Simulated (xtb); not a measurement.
C3H7O (SMILES C[C](C)O), doublet, at a GFN2-xTB geometry. Base run: GFN2-xTB (xtb).

Geometry (Å):
```xyz
11

O      0.0060     1.3995     0.1052
C     -0.0105     0.0174     0.1727
H      0.9169     1.7087     0.1460
C     -1.3410    -0.5984    -0.0693
C      1.2458    -0.7278    -0.1098
H     -1.4993    -0.8340    -1.1296
H      1.4888    -0.7452    -1.1825
H     -2.1194     0.0936     0.2409
H      2.0940    -0.2794     0.4111
H     -1.4395    -1.5270     0.4916
H      1.1446    -1.7595     0.2192
```
Charge 0, spin multiplicity 2.
All else is at xtb's defaults.
Base energy -13.98281 Eh.

Each row names what was changed in the base input (with any setting that the change needs).

```tsv
change	ΔE vs base (kcal/mol)	dipole (D)	G_solv (kcal/mol)	SCF cycles
base	0.000	1.73	-	10
acc = 0.0001	0.000	1.73	-	16
gbsa = thf	-5.68	1.91	-6.26	9
alpb = methanol	-5.22	1.95	-5.74	9
etemp = 5000	-0.112	1.73	-	10
alpb = thf	-6.32	1.92	-6.90	9
gbsa = toluene	-3.58	1.88	-3.70	9
```

ALPB and GBSA are two models with their own fitted parameters for each solvent, which aren't always the measured dielectric constant.
